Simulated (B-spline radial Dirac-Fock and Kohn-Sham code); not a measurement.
**Ionisation of each subshell: Np**

System: neutral neptunium in the configuration [Rn] 5f3 6d2 7s2 (an excited configuration); nuclear rms radius 5.7436 fm (A = 237).

The computed values come from a radial finite-basis atomic code: Dirac-Fock energy differences between relaxed states, corrected for Breit and QED terms. Electron correlation is not included. Energies are counted from the vacuum level.

All terms are in eV, carry their sign (relaxation lowers the binding energy) and add up to the binding energy; ⟨r⟩ is the mean radius of the orbital in the initial state.

```
subshell  −ε (Koopmans)  relaxation    Gaunt  retardation  self-energy  vacuum polarisation  binding energy  ⟨r⟩ (bohr)
       K       119546.3     -107.09  -551.76        53.40      -356.59                90.51        118674.8       0.013
      L1        22615.2      -64.72   -67.33         5.24       -58.67                14.38         22444.1       0.056
      L2        21788.8      -70.63  -113.57        10.77        -5.40                 1.74         21611.7       0.045
      L3        17745.4      -64.34   -71.58        17.15        -5.37                -0.43         17620.8       0.055
      M1         5819.9      -37.31   -13.30         1.03       -13.78                 3.36          5759.9       0.145
      M2         5444.8      -38.94   -22.49         1.74        -1.61                 0.45          5383.9       0.136
      M3         4501.0      -35.47   -13.67         3.46        -1.41                -0.14          4453.8       0.154
      M4         3911.3      -39.24    -9.99         0.97         0.89                -0.15          3863.8       0.133
      M5         3722.4      -38.10    -6.98         1.06         0.41                -0.14          3678.7       0.139
      N1         1543.7      -18.16    -3.00         0.23        -3.66                 0.90          1520.0       0.314
      N2         1372.9      -18.34    -5.22         0.38        -0.34                 0.11          1349.5       0.313
      N3         1122.4      -16.52    -2.82         0.82        -0.29                -0.05          1103.5       0.348
      N4          849.8      -16.82    -1.58         0.12         0.28                -0.05           831.7       0.345
      N5          803.5      -16.28    -0.86         0.15         0.17                -0.05           786.6       0.355
      N6          444.1      -17.14     0.15        -0.11         0.25                -0.04           427.2       0.344
      N7          432.1      -16.86     0.47        -0.10         0.21                -0.04           415.8       0.349
      O1          364.3       -8.21    -0.61         0.04        -0.89                 0.22           354.8       0.657
      O2          294.9       -7.94    -1.07         0.06        -0.04                 0.02           285.9       0.683
      O3          235.0       -7.07    -0.49         0.17        -0.03                -0.02           227.6       0.758
      O4          129.7       -6.35    -0.14         0.00         0.09                -0.02           123.3       0.846
      O5          120.5       -6.09     0.00         0.01         0.07                -0.02           114.5       0.873
    O6,7          14.20       -3.70     0.15        -0.03         0.05                -0.01           10.67       1.317
      P1          63.76       -2.81    -0.10         0.00        -0.17                 0.04           60.73       1.445
      P2          40.95       -2.53    -0.16         0.01         0.01                 0.00           38.27       1.598
      P3          29.96       -2.00    -0.06         0.03         0.01                -0.01           27.92       1.823
    P4,5           6.09       -0.78     0.01         0.00         0.02                 0.00            5.33       2.983
      Q1           6.02       -0.29    -0.01         0.00        -0.02                 0.00            5.71       4.090
```

For the deepest level, K (1s), the Breit terms make up -0.420 % of the binding energy, QED -0.224 % and orbital relaxation -0.090 %.
